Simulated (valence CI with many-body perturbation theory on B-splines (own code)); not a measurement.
## Md²⁸⁺: what each term of the Hamiltonian does

Calculated by configuration interaction combined with many-body perturbation theory (CI+MBPT): five valence electrons over a frozen Dirac-Fock core [Xe] 4f14, radial functions for each j: 7 s, 7 p, 8 d, 6 f, 4 g, 1 h, with the one-electron correlation potential Σ1 (screened to all orders), the two-electron term Σ2, the three-electron term Σ3, Breit, model QED; selected single and double excitations, second order for the rest (own B-spline code, finite nucleus).

The last digits are not significant, and no measured levels were compared; by estimate large intervals hold to a few tenths of a per cent, small ones and those within an open d or f shell to about a per cent. Only levels of the ground parity were solved; by the run's estimate the other parity begins above the list, which can be wrong where configurations are misplaced.

Each rung adds one term. CI alone is the Dirac-Coulomb CI over the frozen core; QED comes last and gives the full result, which names the levels. Energies are above (5d3/2^4 5d5/2) J=5/2 on the same rung, in eV.

Levels are named by their leading jj configuration (3d3/2^4 stands for four electrons in 3d with j = 3/2), which in mixed levels can hold well under half, so a name can repeat and another be missing. Letters in brackets count levels of one name in rising energy.

| Level | CI alone | Σ1 | Σ2 | Σ3 | Breit | QED | Full |
| --- | --- | --- | --- | --- | --- | --- | --- |
| (5d3/2^3 5d5/2^2) J=5/2 [a] | 16.008 | +0.1970 | +0.1689 | +0.0694 | -0.2793 | +0.0460 | 16.209 |
| (5d3/2^3 5d5/2^2) J=7/2 [a] | 19.384 | +0.1972 | -0.0153 | -0.0084 | -0.2850 | +0.0453 | 19.318 |
| (5d3/2^3 5d5/2^2) J=3/2 [a] | 19.621 | +0.1968 | +0.1334 | -0.0333 | -0.2676 | +0.0456 | 19.696 |
| (5d3/2^3 5d5/2^2) J=11/2 | 20.344 | +0.2001 | -0.1759 | -0.0045 | -0.3185 | +0.0455 | 20.090 |
| (5d3/2^3 5d5/2^2) J=9/2 | 21.416 | +0.2019 | -0.1517 | -0.0348 | -0.2990 | +0.0458 | 21.178 |
| (5d3/2^3 5d5/2^2) J=5/2 [b] | 22.139 | +0.2036 | -0.0254 | -0.0558 | -0.2974 | +0.0465 | 22.011 |
| (5d3/2^3 5d5/2^2) J=1/2 | 22.904 | +0.2089 | +0.0609 | -0.0797 | -0.2850 | +0.0478 | 22.857 |
| (5d3/2^3 5d5/2^2) J=7/2 [b] | 23.453 | +0.2019 | -0.1499 | -0.1043 | -0.2893 | +0.0457 | 23.157 |
| (5d3/2^3 5d5/2^2) J=3/2 [b] | 27.570 | +0.2126 | +0.1318 | -0.1593 | -0.2810 | +0.0484 | 27.522 |
| (5d3/2^2 5d5/2^3) J=5/2 [a] | 35.012 | +0.3886 | +0.3350 | +0.0307 | -0.5446 | +0.0905 | 35.313 |
| (5d3/2^2 5d5/2^3) J=7/2 [a] | 37.558 | +0.3957 | +0.1392 | -0.0117 | -0.5677 | +0.0915 | 37.605 |
| (5d3/2^2 5d5/2^3) J=11/2 | 38.263 | +0.3980 | -0.0332 | +0.0016 | -0.5980 | +0.0915 | 38.123 |
| (5d3/2^2 5d5/2^3) J=9/2 [a] | 38.528 | +0.3963 | +0.0448 | -0.0219 | -0.5815 | +0.0913 | 38.457 |
| (5d3/2^2 5d5/2^3) J=1/2 [a] | 39.141 | +0.3977 | +0.2143 | -0.0602 | -0.5496 | +0.0919 | 39.235 |
| (5d3/2^2 5d5/2^3) J=13/2 | 40.111 | +0.4010 | -0.1724 | -0.0221 | -0.6263 | +0.0916 | 39.783 |
| (5d3/2^2 5d5/2^3) J=3/2 [a] | 39.624 | +0.3954 | +0.4404 | -0.0770 | -0.5507 | +0.0919 | 39.923 |
| (5d3/2^2 5d5/2^3) J=5/2 [b] | 40.116 | +0.3973 | +0.1531 | -0.0736 | -0.5642 | +0.0916 | 40.121 |
| (5d3/2^2 5d5/2^3) J=9/2 [b] | 41.841 | +0.3977 | +0.1864 | -0.0832 | -0.5776 | +0.0917 | 41.856 |
| (5d3/2^2 5d5/2^3) J=7/2 [b] | 42.494 | +0.4005 | -0.0025 | -0.1189 | -0.5848 | +0.0918 | 42.280 |

The middle columns are the shifts that each term adds.

**Question.** How does the ionisation energy move along the ladder, and which term matters most?

**Answer.** CI alone 825.10, + Σ1 827.28, + Σ2 829.59, + Σ3 829.61, + Breit 829.31, + QED 829.34 eV. The largest step is Σ2, 2.32 eV, with Σ1 about as large (2.17). NIST lists 828 ± 4 eV (theoretical).

Run time: the calculation behind this took 5.6 min of wall time on one thread of Arm Neoverse V1. The host was shared with other jobs, which can slow a run.
